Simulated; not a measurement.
Cartesian coordinates (Å):
```xyz
8

C     -0.9839    -0.2294    -0.0161
C      0.3147     0.4687     0.2586
C      1.4763     0.0518    -0.1634
S      2.8554    -0.4552    -0.6719
H     -1.4724    -0.5194     0.9182
H     -0.8285    -1.1278    -0.6129
H     -1.6691     0.4277    -0.5588
H      0.3075     1.3836     0.8463
```
Charge 0, spin multiplicity 1.

Calculation: frozen-core CCSD(T)/cc-pVTZ // PBE0-D3(BJ)/def2-TZVP.

| Quantity | Result |
|---|---|
| HF energy | -513.46902 Ha |
| MP2 correlation energy | -0.65481 Ha |

Question: Estimate the CCSD correlation energy, the (T) correction, the total energy and the T1 diagnostic.

Answer: 
```
Item                            Result
-----------------------  -------------
CCSD correlation energy    -0.68688 Ha
(T) correction             -0.03590 Ha
CCSD(T) total energy     -514.19181 Ha
T1 diagnostic                    0.016
```
